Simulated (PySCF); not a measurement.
Changes within a family of molecules, several properties at once.

PySCF, CAM-B3LYP/def2-SVPD, density fitting, gas phase; each molecule at its own PBE0-D3(BJ)/def2-SVP geometry, one conformer. Singlet excitations by full TDDFT with frozen cores, triplets by Tamm–Dancoff TDDFT and ionisation energies by ΔSCF, from the lowest of the holes tried. 

Torsions of the conformers computed, which needn't be the lowest (atom-mapped SMILES):
- `[SiH3:1][SiH2:2][O:3][GeH3:4]`: Si1–Si2–O3–Ge4 -51°
- `[SiH3:1][SiH2:2][B:3]([Cl:4])[Cl:5]`: Si1–Si2–B3–Cl4 -98°
- `[CH3:1][C:2](=[O:3])[SiH2:4][SiH3:5]`: C1–C2–Si4–Si5 -108°
- `[O:1]=[CH:2][SiH2:3][SiH3:4]`: O1–C2–Si3–Si4 -3°
- `[CH3:1][O:2][CH2:3][SiH2:4][SiH3:5]`: C1–O2–C3–Si4 178°, O2–C3–Si4–Si5 -45°

The conformers of `[SiH3][SiH2]N1CCCC1` aren't listed.

Reference: `C[SiH2][SiH3]`, with HOMO energy -9.32 eV, LUMO energy 0.95 eV, lowest singlet excitation 7.14 eV, lowest triplet excitation 6.37 eV, mean polarisability 73.3 au and vertical ionisation energy 10.16 eV.

Changes against it:

| molecule | Δ HOMO energy (eV) | Δ LUMO energy (eV) | Δ lowest singlet excitation (eV) | Δ lowest triplet excitation (eV) | Δ mean polarisability (au) | Δ vertical ionisation energy (eV) |
| --- | --- | --- | --- | --- | --- | --- |
| [SiH3][SiH2]N1CCCC1 | +1.62 | +0.09 | -1.58 | -1.05 | +38.8 | -1.97 |
| CC(=O)[SiH2][SiH3] | +0.95 | -1.14 | -3.57 | -3.42 | +14.6 | -1.08 |
| O=C[SiH2][SiH3] | +0.77 | -1.43 | -3.87 | -3.77 | +1.6 | -0.69 |
| COC[SiH2][SiH3] | +0.14 | +0.12 | -0.05 | +0.07 | +16.8 | -0.25 |

Rows whose labels were lost:

```csv
row,Δ HOMO energy (eV),Δ LUMO energy (eV),Δ lowest singlet excitation (eV),Δ lowest triplet excitation (eV),Δ mean polarisability (au),Δ vertical ionisation energy (eV)
P,+0.30,-0.60,-1.06,-0.86,+18.0,-0.41
Q,-0.08,-2.12,-2.45,-2.44,+28.7,-0.08
```

Problem. Which row belongs to which of `[SiH3][SiH2][O][GeH3]` and `[SiH3][SiH2]B(Cl)Cl`?

Solution. P = `[SiH3][SiH2][O][GeH3]` and Q = `[SiH3][SiH2]B(Cl)Cl`. P and Q are told apart most clearly by the lowest triplet excitation (-0.86 against -2.44 eV).

Timing: 7 timed runs behind this (TDDFT CAM-B3LYP/def2-SVPD; inputs of 10 to 20 atoms) took 24 s to 5.2 min of wall time each (median 65 s), on one thread of Intel Xeon Platinum 8488C (where recorded). Some hosts were shared with other jobs, which can slow a run.
